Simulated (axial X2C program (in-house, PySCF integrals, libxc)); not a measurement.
**AcH: the levels of the configuration f0 s1 d(πδ)1**

Computed with an in-house all-electron X2C program for linear molecules (integrals from PySCF): two-component X2C with atomic mean-field Coulomb and Gaunt terms, basis Ac dyall-v3z, H dyall-v3z (cores contracted in-house). Orbitals come from Hartree–Fock averaged over the configuration Ac f0 s1 d(πδ)1; CI then distributes these electrons over the f, s, d(πδ) shells of Ac.

R = 2.233 Å (near the minimum of the configuration average).

Active spinors (ω > 0):

```json
{"shell": "f", "ω": "7/2", "ε (eV)": "5.69", "character": "100% Ac f"}
{"shell": "f", "ω": "5/2", "ε (eV)": "5.70", "character": "100% Ac f"}
{"shell": "f", "ω": "5/2", "ε (eV)": "5.83", "character": "97% Ac f"}
{"shell": "f", "ω": "3/2", "ε (eV)": "5.84", "character": "97% Ac f"}
{"shell": "f", "ω": "3/2", "ε (eV)": "5.87", "character": "91% Ac f, 5% Ac d"}
{"shell": "f", "ω": "1/2", "ε (eV)": "5.88", "character": "91% Ac f, 5% Ac d"}
{"shell": "f", "ω": "1/2", "ε (eV)": "9.71", "character": "93% Ac f"}
{"shell": "s", "ω": "1/2", "ε (eV)": "-2.51", "character": "71% Ac s, 15% Ac d, 12% Ac p"}
{"shell": "d(πδ)", "ω": "1/2", "ε (eV)": "0.99", "character": "75% Ac d, 24% Ac p"}
{"shell": "d(πδ)", "ω": "3/2", "ε (eV)": "1.16", "character": "97% Ac d"}
{"shell": "d(πδ)", "ω": "5/2", "ε (eV)": "1.26", "character": "100% Ac d"}
{"shell": "d(πδ)", "ω": "3/2", "ε (eV)": "1.28", "character": "91% Ac d, 8% Ac p"}
```

Lowest levels of this model:

| Ω | energy (cm⁻¹) | g∥ | μ (D) | configuration |
| --- | --- | --- | --- | --- |
| 0 | 0 | 0.00 | -2.25 | 92% s2 + 7% d(πδ)2 |
| 1 | 5945 | 0.11 | -3.84 | 100% s1 d(πδ)1 |
| 2 | 6355 | 4.05 | -3.86 | 100% s1 d(πδ)1 |
| 0 | 6757 | 0.00 | -0.57 | 100% s1 d(πδ)1 |
| 3 | 6966 | 7.99 | -3.95 | 100% s1 d(πδ)1 |
| 0 | 7707 | 0.00 | -0.73 | 97% s1 d(πδ)1 |
| 1 | 7836 | 2.04 | -1.04 | 99% s1 d(πδ)1 |
| 2 | 8837 | 5.91 | -1.59 | 100% s1 d(πδ)1 |
| 1 | 12046 | 2.02 | -1.69 | 72% s1 d(πδ)1 + 28% d(πδ)2 |
| 2 | 13490 | 3.84 | -2.59 | 72% s1 d(πδ)1 + 27% d(πδ)2 |
| 2 | 17513 | 2.59 | -3.05 | 88% d(πδ)2 + 11% s1 d(πδ)1 |

g∥ is the magnitude of 2⟨Lz + ge Sz⟩ for the +Ω component. μ is positive if the H end is positive.

This point took 0.91 s on 1 thread of Intel(R) Xeon(R) 6975P-C (Granite Rapids), with other jobs on the host.

There is no dynamic correlation: spin–orbit spacings and, for f shells, spacings inside one term are the most reliable numbers, splittings between terms come out too wide, and energies between configurations are not reliable, so the lowest level need not be the ground state of the molecule. The lowest levels belong to s2, not to the averaged configuration, so orbitals and distance suit them less well. At most 6 roots were kept for each Ω > 0 (twice that for Ω = 0) within 2.2 eV of the lowest, so higher up levels can be missing between those listed; levels with Ω > 0 are doubly degenerate and listed once, Ω = 0 levels singly. Some active spinors are only partly of the character that their shell is named for, so the shell names and counts are nominal. States that fill the shells left empty in the average are placed too high.
